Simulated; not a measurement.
Reactions of CH₈GeSi₂, SMILES `[SiH3][SiH]1[CH2][GeH2]1`.

Calculated with an electronic-structure code (gas phase, PBE0-D4/def2-TZVP geometries, no zero-point term in ΔE). CCSD(T)/CBS is the MP2 limit (def2-TZVPP, def2-QZVPP) plus CCSD(T) − MP2 in def2-TZVPP, frozen cores. This one scheme is used for every species. DFT in def2-TZVPP. Elements past krypton have def2 core potentials. For Br, Ge, In, Se outer-core shells are correlated without core-valence functions, which leaves a few kJ/mol of doubt a bond. Scalar relativity is left out up to krypton. One conformer a species, not always the lowest.

```json
{"reaction": "`[SiH3][SiH]1[CH2][GeH2]1` + `[AlH2][SeH]` → `[AlH2][Se][SiH3]` + `[CH2]1[SiH2][GeH2]1`", "ωB97X-V (eV)": "-0.51", "CCSD/CBS(def2) (eV)": "-0.54"}
{"reaction": "`[SiH3][SiH]1[CH2][GeH2]1` + `[OH][InH][Br]` → `[SiH3][O][InH][Br]` + `[CH2]1[SiH2][GeH2]1`", "ωB97X-V (eV)": "-0.97", "CCSD/CBS(def2) (eV)": "-1.02"}
{"reaction": "`[SiH3][SiH]1[CH2][GeH2]1` + CH₄ → `C[SiH]1[CH2][GeH2]1` + SiH₄", "ωB97X-V (eV)": "0.17", "CCSD/CBS(def2) (eV)": "0.17"}
{"reaction": "`[SiH3][SiH]1[CH2][GeH2]1` + H₂ → `[CH2]1[SiH2][GeH2]1` + SiH₄", "ωB97X-V (eV)": "-0.11", "CCSD/CBS(def2) (eV)": "-0.12"}
```

Question: Give the CCSD(T)/CBS values in the same order. (Best estimate.)

Answer: Computed: -0.53, -0.97, 0.19, -0.05 eV.

Largest T1 diagnostic: 0.014, for `[OH][InH][Br]`.

Wall-clock times of runs on species here (2 to 12 atoms): PBE0-D4/def2-TZVPP single point (10 runs), 0.05 to 4.5 s each; CCSD(T)/def2-TZVPP single point (10 runs), 0.1 s to 3.9 min each. They ran on 2 to 4 threads of Arm Neoverse V1 or Arm Neoverse V2 (where recorded). Some hosts were shared with other jobs. The program was a development build.
